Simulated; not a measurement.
Consider the hydrogen abstraction from a Ge–H bond: `[CH3][GeH2][Cl]` + `F[C](F)F`• → `[CH3][GeH][Cl]`• + `FC(F)F`.

Calculated with an electronic-structure code (gas phase, PBE0-D4/def2-TZVP geometries, no zero-point term in ΔE). CCSD(T)/CBS adds triple-zeta CCSD(T) − MP2 to the extrapolated MP2 energy (def2 sets, frozen cores). This one scheme is used for every species. Functionals use def2-TZVPP. No spin–orbit coupling; open shells (•) take unrestricted orbitals. For Ge outer-core shells are correlated without core-valence functions, which leaves a few kJ/mol of doubt a bond. Scalar relativity is left out up to krypton.

`[CH3][GeH2][Cl]`:

```xyz
8

C     0.988   -0.140    0.373
Ge   -0.736    0.172   -0.460
Cl   -2.260   -0.370    0.977
H     1.083   -1.191    0.645
H     1.081    0.470    1.272
H     1.790    0.123   -0.319
H    -0.971   -0.717   -1.690
H    -0.974    1.651   -0.799
```

`F[C](F)F`•:

Z-matrix (Å, degrees):
```
C
F 1 1.313
F 1 1.313 2 111.4
F 1 1.313 2 111.4 3 125.1
```

`[CH3][GeH][Cl]`•:

```xyz
7

C     0.106   -0.836   -0.325
Ge    0.448    1.028    0.160
Cl   -0.348    1.321    2.156
H    -0.970   -1.016   -0.283
H     0.611   -1.502    0.374
H     0.469   -1.026   -1.336
H    -0.316    2.031   -0.746
```

`FC(F)F`:

Z-matrix (Å, degrees):
```
C
F 1 1.331
F 1 1.331 2 108.5
F 1 1.331 2 108.5 3 -117.7
H 1 1.093 2 110.4 3 121.1
```

CCSD(T)/CBS gives -99.4 kJ/mol.

(1) Another level gave -100.7 kJ/mol. Which?
A. ωB97M-V/def2-TZVPP
B. BHLYP-D4/def2-TZVPP
C. BLYP-D4/def2-TZVPP
D. r2SCAN0/def2-TZVPP

Largest T1 diagnostic among the species: 0.014.

Results:

(1) C. BLYP-D4 -100.7, r2SCAN0 -91.0, BHLYP-D4 -96.3, ωB97M-V -106.7 kJ/mol.

In def2-TZVPP, CCSD(T) changes the Hartree–Fock value by −17.4 kJ/mol (the triples alone add −1.1 kJ/mol) and MP2 changes it by −21.3 kJ/mol. Leaving LDA and LC-ωPBE aside and taking each functional with its dispersion term where it has one, the values, not all of them listed here, spread over 15.8 kJ/mol, from ωB97M-V to r2SCAN0-D4. LDA lies −5.7 kJ/mol from PBE without D4. From BLYP to BHLYP (50 % exact exchange), in def2-TZVPP and without D4, ΔE moves by +4.5 kJ/mol.

CCSD(T)/CBS has its own doubt, a few kJ/mol and more with outer-core shells, so smaller differences from it don't rank the levels.

Wall times of runs on species here (4 to 8 atoms): LC-wPBE/def2-TZVPP single point, 0.7 s on 4 threads; PBE0-D4/def2-TZVPP single point (4 runs), 0.65 to 3.5 s each on 2 to 4 threads; r2SCAN0-D4/def2-TZVPP single point (4 runs), 1.3 to 6.5 s each on 2 to 4 threads; B97M-V/def2-TZVPP single point (4 runs), 2.5 to 11 s each on 2 to 4 threads; PBE0-D4/def2-TZVP relaxation (4 runs), 3.8 to 16 s each on 2 to 4 threads; CCSD(T)/def2-TZVPP single point (4 runs), 4.3 s to 2.4 min each on 2 to 4 threads. The processor was Arm Neoverse V2 (where recorded). Some hosts were shared with other jobs. The program was a development build.
